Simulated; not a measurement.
## A barrier at the coupled-cluster level

Start structure (CH7BFN, singlet), relaxed at PBE0-D4/def2-TZVP:

```csv
atom,x (Å),y (Å),z (Å)
B1,-0.4884,-0.1731,-1.2554
F2,-0.8395,-1.5033,-1.0037
H3,0.6044,-0.0405,-1.7779
H4,-1.3778,0.4813,-1.7701
H5,-1.2101,0.4005,0.7135
N6,-0.3132,0.4817,0.2412
C7,0.7413,-0.1541,1.0456
H8,-0.1293,1.4738,0.1251
H9,0.5231,-1.2181,1.1081
H10,1.6898,-0.0248,0.5269
H11,0.7996,0.2764,2.0465
```

The step: CH₅N ([CH3][NH2]) + BH₂F ([BH2][F]) → CH₆BN ([BH2][NH][CH3]) + HF; bonds formed: F2–H5; dative contacts that become bonds: B1–N6; bonds broken: B1–F2, H5–N6. Program: an electronic-structure code. Basis: def2-TZVPP and def2-QZVPP. Cores are frozen in the correlated methods. Extrapolation: Hartree–Fock as exp(−7.88 √X), correlation as X^−2.97. Energies below are by CCSD(T) at an estimated basis limit (MP2 extrapolated from triple and quadruple zeta, plus CCSD(T) − MP2 in triple zeta).

(1) What are the electronic barrier and the energy of the step, from the start structure to the end structure? (To be estimated.)

No T1 diagnostic of these runs exceeds 0.012.

## Answers

(1) Computed: Barrier 1.572 eV; step energy 0.802 eV (uphill); reverse barrier, their difference, 0.770 eV. Barrier and step energy count from the start structure, the reverse barrier from the end structure.

The saddle point: One imaginary mode of 723i cm⁻¹.
```
 pair  start (Å)  saddle (Å)  end (Å)
B1–N6       1.64        1.50     1.39
F2–H5       2.59        1.08     0.94
B1–F2       1.40        1.84     3.31
H5–N6       1.02        1.40     1.91
```

Zero-point energy (harmonic, PBE0-D4): ZPE is 2.545 eV at the start and 2.380 eV at the saddle, so the barrier goes from 1.572 to 1.407 eV.

First-order rate constant out of the start structure at 698 K by transition-state theory, with harmonic vibrational free energies alone and no tunnelling: ΔA‡ = 1.430 eV, so k = (kB T/h) exp(−ΔA‡/kB T) ≈ 10^3 s⁻¹ (an order of magnitude at best: rotation, the number of equivalent paths and anharmonicity are left out).

The step is the kind of exchange with an N–H group that builds nitride films in atomic layer and chemical vapour deposition.

Labels in which every atom is bracketed show which atoms are joined, not bond orders.

For scale, one of the runs: CCSD(T)/def2-TZVPP, 222 basis functions, launched by `dft run in.yaml --threads 4 --pin off --events-out ev --progress --plain --max-ram 9574MiB`. Hardware: 4 CPU threads of an Arm Neoverse V1, shared host. Wall time 69 s; peak host memory 3.7 GiB.
